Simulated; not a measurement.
Polarisabilities and homonuclear dispersion coefficients (atomic units). Level of theory: scalar-relativistic Kohn-Sham, LB94 model potential, spin-polarised, spherical densities, finite nucleus; Fermi nuclear charge, rms radius of each element as measured or else 0.836 A^(1/3) + 0.57 fm (a radial shooting solver on a logarithmic mesh with Libxc functionals). Response by self-consistent Sternheimer equations with the Hartree and adiabatic LDA kernel, the relativistic mass of each level held fixed and spin-orbit coupling left out. For heavy and open-shell atoms this level of theory can miss by tens of per cent. "Uncoupled" leaves out the induced potential. Quadrupole and octupole values are given only where no p, d or f shell is open.

species  configuration  alpha1 (bohr^3)  alpha1, uncoupled  alpha2 (bohr^5)  alpha3 (bohr^7)     C6     C8  recommended alpha1
Cd       [Kr] 4d10 5s2            34.19              65.85            249.0             3431  279.0  11240            46 +/- 2
In+      [Kr] 4d10 5s2            19.48              37.52            90.52            815.5  126.9   3393                   -
Sn2+     [Kr] 4d10 5s2            12.87              24.45            43.63            292.4  70.03   1403                   -
Sb3+     [Kr] 4d10 5s2            9.200              17.21            24.39            129.9  42.96  686.1                   -
Te4+     [Kr] 4d10 5s2            6.910              12.73            14.96            65.91  28.21  373.3                   -
I5+      [Kr] 4d10 5s2            5.372              9.764            9.772            36.70  19.45  218.8                   -
Xe6+     [Kr] 4d10 5s2            4.285              7.692            6.690            21.91  13.90  135.4                   -
Cs7+     [Kr] 4d10 5s2            3.487              6.189            4.746            13.82  10.22  87.52                   -
Ba8+     [Kr] 4d10 5s2            2.883              5.064            3.464            9.146  7.694  58.53                   -

Recommended values: Schwerdtfeger and Nagle, table of static dipole polarisabilities (2023 update), measured or computed.

Time and hardware: 9 timed runs behind this needed 0.83 to 3.2 s of wall time each (median 0.85 s), on one thread (processor not recorded).
